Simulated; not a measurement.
Consider the ligand exchange at a B–Cl bond: `CB(Cl)[SiH2]O` + NH₃ → `CB(N)[SiH2]O` + HCl.

Isolated molecules relaxed with PBE0-D4/def2-TZVP; ΔE leaves out vibrations. CCSD(T)/CBS adds triple-zeta CCSD(T) − MP2 to the extrapolated MP2 energy (def2 sets, frozen cores). This one scheme is used for every species. Functionals use def2-TZVPP. Each species was taken in one conformer, which may not be the lowest.

| species | PBE0 energy (Eh) |
| --- | --- |
| `CB(Cl)[SiH2]O` | -891.20183 |
| NH₃ | -56.51575 |
| `CB(N)[SiH2]O` | -487.06573 |
| HCl | -460.66547 |

(1) Work out ΔE.

Largest T1 diagnostic among the species: 0.012.

Answers

(1) ΔE = (-487.06573) + (-460.66547) − (-891.20183) − (-56.51575) = -0.01362 Eh = -35.8 kJ/mol. CCSD(T)/CBS gives -34.6 kJ/mol.

Wall times of runs on species here: CCSD(T)/def2-TZVPP single point (4 runs), 0.25 s to 3.9 min each. They ran on 2 to 4 threads of various AMD EPYC and Arm Neoverse processors (where recorded). Some shared hosts; development build.
